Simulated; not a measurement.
Consider the ligand exchange at a Zn–C bond: `C[CH2][Zn][Cl]` + `O[SiH3]` → `[SiH3][O][Zn][Cl]` + `CC`.

Calculated with an electronic-structure code (gas phase, PBE0-D4/def2-TZVP geometries, no zero-point term in ΔE). CCSD(T)/CBS is the MP2 limit (def2-TZVPP, def2-QZVPP) plus CCSD(T) − MP2 in def2-TZVPP, frozen cores. This one scheme is used for every species. Functionals use def2-TZVPP. Scalar relativity is left out up to krypton. Each species was taken in one conformer, which may not be the lowest.

(1) Is it downhill or uphill in electronic energy at CCSD(T)/CBS, and by how much? (Best estimate.)

(2) What do these levels give: LDA (SPW92), BHLYP-D4, ωB97M-V, PBE, BLYP, r2SCAN, r2SCANh, BHLYP, CAM-B3LYP, RPA@PBE/def2-TZVPP, MP2/def2-SVP, SCS-MP2/def2-QZVPP? (Best estimate.)

Largest T1 diagnostic among the species: 0.015.

Answers

(1) Computed: Downhill: ΔE = -78.4 kJ/mol.

(2) Computed: LDA (SPW92) -54.0, BHLYP-D4 -83.0, ωB97M-V -70.0, PBE -59.0, BLYP -67.3, r2SCAN -71.1, r2SCANh -72.4, BHLYP -82.8, CAM-B3LYP -77.2, RPA@PBE/def2-TZVPP -76.0, MP2/def2-SVP -92.7, SCS-MP2/def2-QZVPP -83.3 kJ/mol.

At CCSD(T), def2-SVP lies −15.4 kJ/mol from the extrapolated value and def2-TZVPP +1.4 kJ/mol. From r2SCAN to r2SCAN0 (25 % exact exchange), in def2-TZVPP and without D4, ΔE moves by −3.3 kJ/mol.

Wall-clock times of runs on species here (6 to 8 atoms): CCSD(T)/def2-SVP single point (2 runs), 0.4 to 0.5 s each; CCSD(T)/def2-QZVPP single point, 4.8 min. They ran on 2 threads (processor not recorded). The program was a development build.
